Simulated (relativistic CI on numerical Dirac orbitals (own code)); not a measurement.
# Forbidden transitions in Ts LXVI

Computed by Dirac-Coulomb-Breit CI, separate exchange-only KLI orbitals for each configuration, a model potential for QED, unscaled Slater integrals (own radial code, finite nucleus).

Configuration list (outside the closed core [Ar] 3d10 4p6 4d10): 4s²4f⁶, 4s²4f⁵5s, 4s²4f⁴5s², 4s4f⁷, 4s²4f⁵6s, 4f⁸, 4f⁶5s². Levels of other configurations are missing.

| λ vac (nm) | Lower | Upper | Type | A (s⁻¹) | E lower (eV) | E upper (eV) |
| --- | --- | --- | --- | --- | --- | --- |
| 21.618 | 4s²4f⁶ ⁵D2 [4] | 4s²4f⁶ ⁵G2 [23] | M1 | 7.84e+05 | 60.056 | 117.408 |
| 21.983 | 4s²4f⁶ ³G4 [6] | 4s²4f⁶ ³H4 [32] | M1 | 2.06e+05 | 67.550 | 123.949 |
| 22.106 | 4s²4f⁶ ³F3 [5] | 4s²4f⁶ ⁵G3 [28] | M1 | 3.65e+05 | 64.189 | 120.275 |
| 22.121 | 4s²4f⁶ ³H5 [7] | 4s²4f⁶ ³H4 [32] | M1 | 1.11e+06 | 67.901 | 123.949 |
| 22.729 | 4s²4f⁶ ³K6 [3] | 4s²4f⁶ ³I5 [17] | M1 | 8.10e+05 | 58.463 | 113.013 |
| 22.749 | 4s²4f⁶ ³F3 [5] | 4s²4f⁶ ³G4 [25] | M1 | 3.99e+05 | 64.189 | 118.688 |
| 22.854 | 4s²4f⁶ ⁵D2 [4] | 4s²4f⁶ ³F2 [19] | M1 | 6.97e+05 | 60.056 | 114.307 |
| 23.156 | 4s²4f⁶ ³H5 [7] | 4s²4f⁶ ⁵I6 [31] | M1 | 6.83e+05 | 67.901 | 121.444 |
| 23.297 | 4s²4f⁶ ³F3 [5] | 4s²4f⁶ ⁵G2 [23] | M1 | 1.36e+06 | 64.189 | 117.408 |
| 23.515 | 4s²4f⁶ ³G4 [6] | 4s²4f⁶ ⁵G3 [28] | M1 | 1.55e+06 | 67.550 | 120.275 |
| 23.559 | 4s²4f⁶ ⁵D1 [2] | 4s²4f⁶ ⁵D2 [9] | M1 | 3.18e+06 | 47.904 | 100.533 |
| 23.630 | 4s²4f⁶ ³K6 [3] | 4s²4f⁶ ⁵G5 [15] | M1 | 4.85e+05 | 58.463 | 110.932 |
| 23.758 | 4s²4f⁶ ³H5 [7] | 4s²4f⁶ ³I6 [27] | M1 | 4.30e+05 | 67.901 | 120.087 |
| 23.800 | 4s²4f⁶ ³G4 [6] | 4s²4f⁶ ³H5 [26] | M1 | 8.33e+05 | 67.550 | 119.643 |
| 23.810 | 4s²4f⁶ ³F3 [5] | 4s²4f⁶ ³F3 [20] | M1 | 5.68e+05 | 64.189 | 116.261 |
| 23.878 | 4s²4f⁶ ⁵D1 [2] | 4s²4f⁶ ⁷F0 [8] | M1 | 4.64e+06 | 47.904 | 99.828 |
| 24.459 | 4s²4f⁶ ³K6 [3] | 4s²4f⁶ ³K7 [12] | M1 | 1.27e+06 | 58.463 | 109.154 |
| 24.611 | 4s²4f⁶ ⁵D2 [4] | 4s²4f⁶ ⁷F1 [13] | M1 | 2.05e+06 | 60.056 | 110.434 |
| 24.738 | 4s²4f⁶ ³F3 [5] | 4s²4f⁶ ³F2 [19] | M1 | 3.05e+05 | 64.189 | 114.307 |
| 25.292 | 4s²4f⁶ ³G4 [6] | 4s²4f⁶ ³F4 [21] | M1 | 3.45e+05 | 67.550 | 116.572 |
| 25.882 | 4s²4f⁶ ³P0 [1] | 4s²4f⁶ ⁵D1 [2] | M1 | 1.99e+06 | 0.000 | 47.904 |
| 26.407 | 4s²4f⁶ ⁵D2 [4] | 4s²4f⁶ ⁷F3 [11] | M1 | 1.16e+06 | 60.056 | 107.007 |
| 26.427 | 4s²4f⁶ ³K6 [3] | 4s²4f⁶ ⁵G6 [10] | M1 | 1.84e+06 | 58.463 | 105.379 |
| 26.785 | 4s²4f⁶ ³F3 [5] | 4s²4f⁶ ⁷F4 [14] | M1 | 6.36e+05 | 64.189 | 110.478 |
| 27.484 | 4s²4f⁶ ³H5 [7] | 4s²4f⁶ ³I5 [17] | M1 | 7.51e+05 | 67.901 | 113.013 |
| 28.580 | 4s²4f⁶ ³G4 [6] | 4s²4f⁶ ⁵G5 [15] | M1 | 2.40e+05 | 67.550 | 110.932 |
| 28.813 | 4s²4f⁶ ³H5 [7] | 4s²4f⁶ ⁵G5 [15] | M1 | 6.20e+05 | 67.901 | 110.932 |
| 28.882 | 4s²4f⁶ ³G4 [6] | 4s²4f⁶ ⁷F4 [14] | M1 | 7.46e+05 | 67.550 | 110.478 |
| 28.956 | 4s²4f⁶ ³F3 [5] | 4s²4f⁶ ⁷F3 [11] | M1 | 5.68e+05 | 64.189 | 107.007 |
| 30.631 | 4s²4f⁶ ⁵D2 [4] | 4s²4f⁶ ⁵D2 [9] | M1 | 2.44e+05 | 60.056 | 100.533 |

Terms are leading LS components. Brackets give the number of a level in order of energy, since labels repeat. The list gives strong lines, with weight on those to low levels, among the lowest 200 of 2438 levels, so that lines to higher ones, which can be the strongest, are missing. Levels whose partners in the same complex of configurations lie outside the list can be far off, and so can their lines. Rates are taken at the computed energies, electric ones in the length gauge.

At this charge energies of transitions that change n are usually good to better than 1 %, and those within a shell (Δn = 0) to a few per cent.

LS names give the leading component of a level, which can be under half, so a name can repeat, a term be missing and a line seem to break the LS rules.

Time and hardware: the run behind this took 1.5 s of wall time on one thread (processor not recorded).
